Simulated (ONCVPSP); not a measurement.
# Logarithmic derivatives: actinium, ONCV

* Element: Ac
* Generator: ONCVPSP 4.0.1
* Type: optimised norm-conserving Vanderbilt (ONCV)
* Functional: revPBE
* Relativity: scalar-relativistic
* Frozen core: [Xe] 4f14 5d10
* Valence charge: 11
* Reference configuration: 6s2 6p6 6d1 7s2
* Partial waves: 6s+7s: rc 2.20 bohr, ncon 4, nbas 8, qcut 4.3 1/bohr, 2 projectors; 6p: rc 2.45 bohr, ncon 4, nbas 7, qcut 5.7 1/bohr, 3 projectors, debl 1.3 Ha; 6d: rc 3.05 bohr, ncon 4, nbas 7, qcut 3.6 1/bohr, 2 projectors, debl 3.1 Ha; f scattering state at 0.47 Ha: rc 2.85 bohr, ncon 4, nbas 9, qcut 3.6 1/bohr, 2 projectors, debl 1.6 Ha
* Local potential: polynomial inside 1.60 bohr (lpopt 5, dvloc0 1 Ha)
* Core correction: polynomial model core, fcfact 0.2

In the f channel the program set the typed energies aside and used 0.002, 1.602 Ha.

The phase is arctan(r·R′/R) of the radial function R(r), unwrapped; energies in Ha, scanned from -3 to 5 Ha. A pole is an energy at which the radial function vanishes at the test radius. The pseudo phase is shifted by a multiple of π to meet the all-electron one at the reference energy, and phase errors are pseudo minus all-electron; the curves can meet again beyond the range given. Levels narrower than the energy grid can be missing from the lists of poles. Where the grid stepped over a known ghost or core level, its pole and its step of π were put in at the level’s energy.

A narrow feature of the pseudo curve, probably an extra level, lies near 0.52 Ha in the s channel; the grid steps over it, so the window and error are not given (n/a).

```
channel  radius (bohr)  reference energy (Ha)  poles, all-electron  poles, pseudo  unbroken range about the reference energy with phases within 0.05 rad  phase error 1 Ha above the reference energy (rad)
      s           2.23                  -0.14                -0.97    -0.97, 4.96                                                                    n/a                                                n/a
      p           2.48                  -0.74          -0.16, 4.64    -0.16, 4.62                                                        the whole range                                             +0.000
      d           3.10                  -0.08    -2.94, 0.49, 3.45     0.49, 3.44                                                            -2.9 to 1.4                                             -0.006
      f           2.90                   0.00           0.15, 2.35     0.14, 2.31                                                              below 0.6                                             -0.056
```

Note: no bound ghost flagged; GHOST(+) flagged for s at 15.1 eV, d at 136.6 eV, p at 170.0 eV.

Phases in the p channel:

| E (Ha) | all-electron | pseudo |
| --- | --- | --- |
| -2.98 | 1.325 | 1.325 |
| -2.76 | 1.306 | 1.306 |
| -2.54 | 1.282 | 1.282 |
| -2.32 | 1.250 | 1.250 |
| -2.10 | 1.206 | 1.206 |
| -1.88 | 1.140 | 1.139 |
| -1.66 | 1.029 | 1.029 |
| -1.44 | 0.807 | 0.807 |
| -1.22 | 0.258 | 0.258 |
| -1.00 | -0.677 | -0.677 |
| -0.78 | -1.184 | -1.184 |
| -0.56 | -1.395 | -1.395 |
| -0.34 | -1.508 | -1.508 |
| -0.12 | -1.583 | -1.583 |
| 0.10 | -1.642 | -1.642 |
| 0.32 | -1.696 | -1.696 |
| 0.54 | -1.752 | -1.752 |
| 0.76 | -1.818 | -1.818 |
| 0.98 | -1.908 | -1.908 |
| 1.20 | -2.048 | -2.048 |
| 1.42 | -2.308 | -2.308 |
| 1.64 | -2.849 | -2.849 |
| 1.86 | -3.609 | -3.609 |
| 2.08 | -4.074 | -4.074 |
| 2.30 | -4.295 | -4.295 |
| 2.52 | -4.415 | -4.415 |
| 2.74 | -4.490 | -4.490 |
| 2.96 | -4.542 | -4.542 |
| 3.18 | -4.580 | -4.580 |
| 3.40 | -4.609 | -4.609 |
| 3.62 | -4.633 | -4.634 |
| 3.84 | -4.654 | -4.654 |
| 4.06 | -4.672 | -4.673 |
| 4.28 | -4.688 | -4.689 |
| 4.50 | -4.703 | -4.704 |
| 4.72 | -4.717 | -4.719 |
| 4.94 | -4.731 | -4.734 |

The ONCVPSP run behind this took 5.6 s (wall time) on one thread (processor not recorded).
